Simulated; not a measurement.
Consider the hydrogenolysis of the Si–B bond: `B[SiH2][SiH](C)F` + H₂ → `C[SiH](F)[SiH3]` + BH₃.

Gas-phase electronic energies from the program, PBE0-D4/def2-TZVP geometries. CCSD(T)/CBS adds triple-zeta CCSD(T) − MP2 to the extrapolated MP2 energy (def2 sets, frozen cores). This one scheme is used for every species. DFT in def2-TZVPP. B3LYP here is the variant with VWN-RPA as its local correlation; programs differ in this. HSE06 is defined as in plane-wave codes. Each species was taken in one conformer, which may not be the lowest.

```json
{"level": "PBE0-D4", "ΔE (kcal/mol)": "-4.4"}
{"level": "B3LYP-D4", "ΔE (kcal/mol)": "-6.3"}
{"level": "r2SCAN0-D4", "ΔE (kcal/mol)": "-5.5"}
{"level": "HSE06-D4", "ΔE (kcal/mol)": "-4.4"}
{"level": "BHLYP-D4", "ΔE (kcal/mol)": "-8.6"}
{"level": "HF/def2-SVP", "ΔE (kcal/mol)": "-14.6"}
{"level": "MP2/def2-TZVPP", "ΔE (kcal/mol)": "-7.1"}
{"level": "CCSD/def2-TZVPP", "ΔE (kcal/mol)": "-8.2"}
```

Task: What does CCSD(T)/CBS give? (Best estimate.)

Result: the program gave: -6.3 kcal/mol. The listed levels differ from it by 1.9, 0.0, 0.8, 1.9, -2.3, -8.3, -0.8, -1.9 kcal/mol.

Task: What do rigid-rotor, harmonic-oscillator terms from PBE0-D4/def2-TZVP frequencies (298.15 K, 1 bar) make of the CCSD(T)/CBS value? (Best estimate.)

Result: Computed: ΔZPE = +2.3 kcal/mol, ΔH = -4.9 kcal/mol, ΔS = 15 J/(mol·K), ΔG = -5.9 kcal/mol. Modes under 50 cm⁻¹ make the entropy rough.

Largest T1 diagnostic among the species: 0.013.

In def2-TZVPP, CCSD(T) changes the Hartree–Fock value by +7.6 kcal/mol (the triples alone add +1.3 kcal/mol) and MP2 changes it by +7.4 kcal/mol. The D4 term adds +1.8 kcal/mol with B3LYP and +1.0 kcal/mol with PBE0; it sums over pairs of atoms, weighted by their polarisabilities, and B3LYP, whose exchange is more repulsive, gets the larger term.

CCSD(T)/CBS has its own doubt, a few kJ/mol and more with outer-core shells, so smaller differences from it don't rank the levels.

Wall times of runs on species here (2 to 13 atoms): HSE06-D4/def2-TZVPP single point, 0.45 s on 2 threads; CCSD(T)/def2-SVP single point (4 runs), 0.1 to 5.5 s each on 2 to 4 threads; r2SCAN0-D4/def2-TZVPP single point (4 runs), 0.15 to 4.7 s each on 2 to 4 threads; PBE0-D4/def2-TZVP vibrational analysis (4 runs), 0.15 s to 2.6 min each on 2 to 4 threads. They ran on AMD EPYC 7B13 or Intel Xeon Platinum 8488C (where recorded). Some hosts were shared with other jobs. The program was a development build.
